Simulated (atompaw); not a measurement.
**Scattering properties, PAW (atompaw) potential for lawrencium**

atompaw 4.2.0.5 input, output lines left out:

```
Lr 103
LDA-PW scalarrelativistic loggrid 2001 logderivrange -7 5 301
7 7 6 5 0 0
7 1 0
6 2 1
0 0 0
c
c
c
c
c
v
v
c
c
c
c
v
v
c
c
c
v
c
c
2
2.90 2.85 2.85 1.75
n
n
y
0.35
n
custom rrkj vanderbiltortho besselshape
bessel
2.20
2.90
1.85
2.90
2.90
2.90
```

The phase is arctan(r·u′/u) with u = r·R(r), unwrapped; energies in Ry, scanned from -7 to 5 Ry. A pole is an energy at which the radial function vanishes at the test radius. The pseudo phase is shifted by a multiple of π to meet the all-electron one at the reference energy, and phase errors are pseudo minus all-electron; the curves can meet again beyond the range given. Levels narrower than the energy grid can be missing from the lists of poles.

```tsv
channel	radius (bohr)	reference energy (Ry)	poles, all-electron	poles, pseudo	unbroken range about the reference energy with phases within 0.05 rad	phase error 1 Ry above the reference energy (rad)
s	2.91	-0.39	-5.21, 1.66	-5.21, 1.59	below 3.4	-0.005
p	2.91	-0.09	-2.08, 3.71	-2.08, 3.29	below 4.0	-0.035
d	2.91	-0.11	0.76	0.76	below 2.6	+0.000
```

Phases in the s channel:

| E (Ry) | all-electron | pseudo |
| --- | --- | --- |
| -7.00 | 1.430 | 1.429 |
| -6.76 | 1.427 | 1.426 |
| -6.52 | 1.423 | 1.422 |
| -6.28 | 1.419 | 1.418 |
| -6.04 | 1.415 | 1.414 |
| -5.80 | 1.409 | 1.408 |
| -5.56 | 1.400 | 1.399 |
| -5.32 | 1.355 | 1.354 |
| -5.08 | -1.716 | -1.717 |
| -4.84 | -1.735 | -1.736 |
| -4.60 | -1.744 | -1.745 |
| -4.36 | -1.751 | -1.752 |
| -4.12 | -1.759 | -1.760 |
| -3.88 | -1.768 | -1.769 |
| -3.64 | -1.776 | -1.778 |
| -3.40 | -1.787 | -1.788 |
| -3.16 | -1.798 | -1.800 |
| -2.92 | -1.812 | -1.813 |
| -2.68 | -1.827 | -1.829 |
| -2.44 | -1.847 | -1.848 |
| -2.20 | -1.870 | -1.872 |
| -1.96 | -1.900 | -1.901 |
| -1.72 | -1.939 | -1.941 |
| -1.48 | -1.993 | -1.995 |
| -1.24 | -2.072 | -2.074 |
| -1.00 | -2.198 | -2.200 |
| -0.76 | -2.424 | -2.425 |
| -0.52 | -2.858 | -2.858 |
| -0.28 | -3.517 | -3.517 |
| -0.04 | -4.028 | -4.030 |
| 0.20 | -4.298 | -4.301 |
| 0.44 | -4.445 | -4.450 |
| 0.68 | -4.537 | -4.542 |
| 0.92 | -4.598 | -4.604 |
| 1.16 | -4.644 | -4.651 |
| 1.40 | -4.680 | -4.688 |
| 1.64 | -4.710 | -4.719 |
| 1.88 | -4.735 | -4.747 |
| 2.12 | -4.759 | -4.772 |
| 2.36 | -4.781 | -4.797 |
| 2.60 | -4.803 | -4.823 |
| 2.84 | -4.826 | -4.851 |
| 3.08 | -4.851 | -4.882 |
| 3.32 | -4.878 | -4.920 |
| 3.56 | -4.911 | -4.969 |
| 3.80 | -4.951 | -5.035 |
| 4.04 | -5.003 | -5.136 |
| 4.28 | -5.077 | -5.306 |
| 4.52 | -5.189 | -5.636 |
| 4.76 | -5.380 | -6.258 |
| 5.00 | -5.741 | -6.912 |

Time and hardware: the atompaw run behind this took 21 s of wall time on one thread (processor not recorded).
